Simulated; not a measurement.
Rn17+, configuration [Xe] 4f14 5d1 (the NIST ground configuration).

All-electron calculation, Dirac Kohn-Sham, LB94 model potential, spin-unpolarised, spherical densities, finite nucleus; open shells fill j = l - 1/2 first; Fermi nuclear charge, rms radius 5.6915 fm. Program: a radial shooting solver on a logarithmic mesh with Libxc functionals.

Energy parts (eV):
part                   energy
kinetic             760365.03
electron-nucleus  -1607898.39
Hartree             218832.19
(The LB94 potential has no energy functional, so no total or exchange-correlation energy is given.)

Orbitals (lengths in bohr, moments of r in powers of bohr; r(90%) holds 90 % of the orbital's charge):
orbital,occ.,eigenvalue (eV),r(90%),<r^4>
1s1/2,2,-99035.60,0.0276,2.772e-07
2s1/2,2,-18342.26,0.0983,0.00003879
2p1/2,2,-17685.86,0.0855,0.00002252
2p3/2,4,-14914.57,0.0980,0.00003858
3s1/2,2,-4779.781,0.239,0.001386
3p1/2,2,-4476.568,0.231,0.001187
3p3/2,4,-3849.799,0.254,0.001757
3d3/2,4,-3350.382,0.229,0.001133
3d5/2,6,-3218.793,0.235,0.001272
4s1/2,2,-1410.895,0.510,0.02939
4p1/2,2,-1276.629,0.515,0.03036
4p3/2,4,-1119.129,0.564,0.04363
4d3/2,4,-899.4386,0.579,0.04753
4d5/2,6,-869.8413,0.593,0.05266
4f5/2,6,-582.8881,0.619,0.06176
4f7/2,8,-575.5491,0.627,0.06488
5s1/2,2,-542.8550,1.03,0.4979
5p1/2,2,-491.0755,1.08,0.5862
5p3/2,4,-451.4094,1.16,0.7976
5d3/2,1,-371.2882,1.28,1.144
5d5/2,0,-364.5016,1.30,1.235

The highest occupied level is 5d3/2 at -371.29 eV. For comparison, the ionisation energy in NIST's Atomic Spectra Database is 367 eV (theoretical). In exact Kohn-Sham theory the highest level is minus the ionisation energy, but local and semilocal functionals leave it too shallow, through self-interaction and a potential that decays too fast; potentials with the right tail come closer.

Beside tabulated values, note that spin-unpolarised runs miss the spin-polarisation part of the exchange energy of open shells.

The calculation behind this took 0.18 s (wall time) on one thread (processor not recorded).
